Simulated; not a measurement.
Coupled-cluster diagnostics for cis-Sn(H2O)2Cl4 (SnCl4O2H4).

Geometry of the singlet (r2SCAN-D4/def2-SVP):

```xyz
11

Cl   -0.5767    1.0628   -2.6168
Cl    1.8550   -1.6401   -1.4769
Cl   -1.5918   -1.6609   -0.4876
Cl    1.7105    1.6036    0.0886
O     0.7409   -0.8905    1.4211
O    -1.3366    1.1532    0.4887
Sn    0.2210   -0.1022   -0.7135
H     1.4697   -0.2884    1.6666
H     1.1529   -1.7603    1.2762
H    -2.1290    0.5872    0.4152
H    -1.5159    1.9357   -0.0616
```

In the def2 sets Sn takes a core potential; there is no spin–orbit coupling. Correlated methods freeze 26 core orbitals; core or outer-core shells of Sn are correlated, in sets that lack core-valence functions.

Question: Estimate the CCSD(T) correlation energy, the shares of MP2 and (T), T1 and the reference's ⟨S²⟩ for: charge 0, singlet, own geometry in def2-SVP; and the rough time on 4 threads of Arm Neoverse V2 on a shared host.

Answer: 
```tsv
state	basis	correlation (eV)	MP2 share (%)	(T) share (%)	T1	⟨S²⟩ (pure)	wall time
charge 0, singlet, own geometry	def2-SVP	-30.813	92.5	2.1	0.009	0.00 (0.00)	32 s
```
Customary marks for T1 are 0.02 (closed shells), 0.045 (open shells) and about 0.05 (3d metals). T1 stays under 0.02 throughout.
